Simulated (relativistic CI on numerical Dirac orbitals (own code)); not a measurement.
## Sensitivity of the levels of Rf¹³⁺ to α and to the nuclear radius

These numbers are calculated, not measured: Dirac-Coulomb-Breit CI, orbitals from a KLI potential per configuration, derivatives by finite differences, unscaled Slater integrals, QED left out (own radial code, finite nucleus).

Configurations in the expansion (outside the closed core [Xe] 4f14 5d10 6p6): 5f⁵6s², 5f⁴6s²7s, 5f³6s²7s², 5f⁴6s7s², 5f⁵7s². Levels of other configurations are missing.

With x = (α/α₀)² − 1 an excitation energy changes as ω = ω₀ + qx; K = 2q/ω₀ is the relative enhancement. Terms are leading LS components, so labels can repeat. The field-shift factor is F = δν/δ⟨r²⟩ for the transition from the lowest level.

Lowest level 5f⁵6s² ⁶H°5/2.

| Level | ω₀ (cm⁻¹) | q (cm⁻¹) | K | F (GHz/fm²) |
| --- | --- | --- | --- | --- |
| 5f⁵6s² ⁶H°7/2 | 18463.1 | 24850 | 2.69 | 10.1 |
| 5f⁵6s² ⁶H°5/2 | 24352.2 | 20940 | 1.72 | 9.7 |
| 5f⁵6s² ⁶F°3/2 | 26347.9 | 22750 | 1.73 | 10.5 |
| 5f⁵6s² ⁶F°1/2 | 29473.9 | 26750 | 1.82 | 12.2 |
| 5f⁵6s² ⁶H°9/2 | 30692.4 | 34020 | 2.22 | 14.5 |
| 5f⁵6s² ⁶H°11/2 | 37641.4 | 32720 | 1.74 | 15.1 |
| 5f⁵6s² ²L°15/2 | 37901.7 | 20590 | 1.09 | 11.5 |
| 5f⁵6s² ⁶F°7/2 | 38449.8 | 33930 | 1.77 | 15.5 |
| 5f⁵6s² ⁴I°13/2 | 41379.0 | 29100 | 1.41 | 14.5 |
| 5f⁵6s² ⁶F°9/2 | 47254.9 | 34330 | 1.45 | 16.9 |
| 5f⁵6s² ⁶F°5/2 | 51265.4 | 41870 | 1.63 | 19.7 |
| 5f⁵6s² ⁴G°11/2 | 54529.4 | 38180 | 1.4 | 19 |
| 5f⁵6s² ⁴I°9/2 | 56069.1 | 39660 | 1.41 | 19.7 |
| 5f⁵6s² ⁴M°15/2 | 56576.8 | 48590 | 1.72 | 22.5 |
| 5f⁵6s² ⁴F°3/2 | 56836.7 | 45740 | 1.61 | 21.7 |
| 5f⁵6s² ⁴P°5/2 | 56935.5 | 35140 | 1.23 | 18.5 |
| 5f⁵6s² ⁴K°11/2 | 58717.5 | 43580 | 1.48 | 21.3 |
| 5f⁵6s² ⁴L°13/2 | 58818.6 | 47210 | 1.61 | 22.4 |
| 5f⁵6s² ²P°1/2 | 63043.7 | 39120 | 1.24 | 20.6 |
| 5f⁵6s² ⁴G°7/2 | 64424.8 | 47270 | 1.47 | 23.2 |
| 5f⁵6s² ⁴M°17/2 | 64546.0 | 44870 | 1.39 | 22.5 |
| 5f⁵6s² ⁶P°3/2 | 64613.1 | 32000 | 0.99 | 18.5 |
| 5f⁵6s² ²G°7/2 | 68776.2 | 35870 | 1.04 | 20.3 |

At this charge energies of transitions that change n are usually good to better than 1 %, and those within a shell (Δn = 0) to a few per cent. Terms inside the open d or f shell come out 10 to 20 % too wide with unscaled integrals. Levels and lines within the n = 5 or 6 shells can be off by up to 10 % or somewhat more, and those that change n by about 2 %, since core polarisation is missing.
